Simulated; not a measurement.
The numbers below are computed, except where a source is named.
Species: the neptunium ion Np3+. Configuration: [Rn] 5f4. Code: a radial shooting solver on a logarithmic mesh with Libxc functionals. Model: scalar-relativistic Kohn-Sham, BLYP, spin-polarised, spherical densities, finite nucleus; open shells are filled with parallel spins first (spin-orbit coupling, left out, can overturn this in heavy ions); Fermi nuclear charge, rms radius 5.7436 fm.

Local quantities along the radius. ELF = 1/(1 + alpha^2) is the electron localisation function; alpha = (tau - tau_W)/tau_unif compares the Pauli kinetic energy density with that of the uniform gas (summed over spins). tau is taken from the large components.

| r (bohr) | ELF | alpha |
|---|---|---|
| 0.001123 | 1.000 | 0.02208 |
| 0.001297 | 0.999 | 0.02383 |
| 0.001498 | 0.999 | 0.02598 |
| 0.001744 | 0.999 | 0.02878 |
| 0.002014 | 0.999 | 0.03212 |
| 0.002326 | 0.999 | 0.03635 |
| 0.002708 | 0.998 | 0.04213 |
| 0.003128 | 0.998 | 0.04934 |
| 0.003641 | 0.996 | 0.05956 |
| 0.004205 | 0.995 | 0.07284 |
| 0.004856 | 0.992 | 0.09131 |
| 0.005653 | 0.986 | 0.1194 |
| 0.006529 | 0.975 | 0.1586 |
| 0.00754 | 0.955 | 0.2170 |
| 0.008778 | 0.912 | 0.3114 |
| 0.01014 | 0.833 | 0.4478 |
| 0.01171 | 0.705 | 0.6468 |
| 0.01363 | 0.538 | 0.9273 |
| 0.01574 | 0.406 | 1.211 |
| 0.01818 | 0.340 | 1.392 |
| 0.02116 | 0.353 | 1.353 |
| 0.02444 | 0.438 | 1.133 |
| 0.02823 | 0.565 | 0.8780 |
| 0.03286 | 0.683 | 0.6818 |
| 0.03795 | 0.740 | 0.5935 |
| 0.04383 | 0.733 | 0.6036 |
| 0.05102 | 0.646 | 0.7400 |
| 0.05892 | 0.497 | 1.005 |
| 0.0686 | 0.368 | 1.309 |
| 0.07922 | 0.365 | 1.319 |
| 0.09149 | 0.482 | 1.036 |
| 0.1065 | 0.638 | 0.7531 |
| 0.123 | 0.705 | 0.6470 |
| 0.1421 | 0.654 | 0.7269 |
| 0.1654 | 0.463 | 1.076 |
| 0.191 | 0.314 | 1.480 |
| 0.2206 | 0.365 | 1.318 |
| 0.2568 | 0.576 | 0.8583 |
| 0.2966 | 0.703 | 0.6498 |
| 0.3425 | 0.700 | 0.6543 |
| 0.3987 | 0.559 | 0.8882 |
| 0.4605 | 0.362 | 1.328 |
| 0.5318 | 0.319 | 1.462 |
| 0.6191 | 0.492 | 1.016 |
| 0.715 | 0.636 | 0.7564 |
| 0.8257 | 0.618 | 0.7863 |
| 0.9613 | 0.490 | 1.021 |
| 1.11 | 0.396 | 1.234 |
| 1.292 | 0.426 | 1.161 |
| 1.493 | 0.537 | 0.9289 |
| 1.724 | 0.615 | 0.7911 |
| 2.007 | 0.597 | 0.8220 |
| 2.318 | 0.473 | 1.056 |
| 2.676 | 0.270 | 1.643 |
| 3.116 | 0.090 | 3.186 |
| 3.598 | 0.019 | 7.186 |
| 4.156 | 0.003 | 19.50 |
| 4.838 | 0.000 | 67.39 |
| 5.587 | 0.000 | 249.9 |

On this mesh the ELF has minima near r = 0.018, 0.079, 0.19, 0.53, 1.1 bohr, which separate the shells, and maxima near 0.038 (0.74), 0.12 (0.70), 0.30 (0.70), 0.71 (0.64), 1.7 (0.62).

Self-consistent cycle (total energy in hartree, residual of the potential): 1: -28723.71245, 2e+01; 2: -28744.63834, 1e+01; 3: -28748.61014, 1e+00; 4: -28748.16932, 8e-01; 5: -28748.25442, 2e-01; 6: -28748.27424, 6e-02; 7: -28748.27544, 1e-03; 8: -28748.27546, 2e-03; 9: -28748.27548, 9e-05; 10: -28748.27548, 5e-05; 11: -28748.27548, 2e-05; 12: -28748.27548, 3e-06; 13: -28748.27548, 7e-08; 14: -28748.27548, 3e-08; 15: -28748.27548, 1e-08.

The calculation behind this took 0.36 s (wall time) on one thread (processor not recorded).
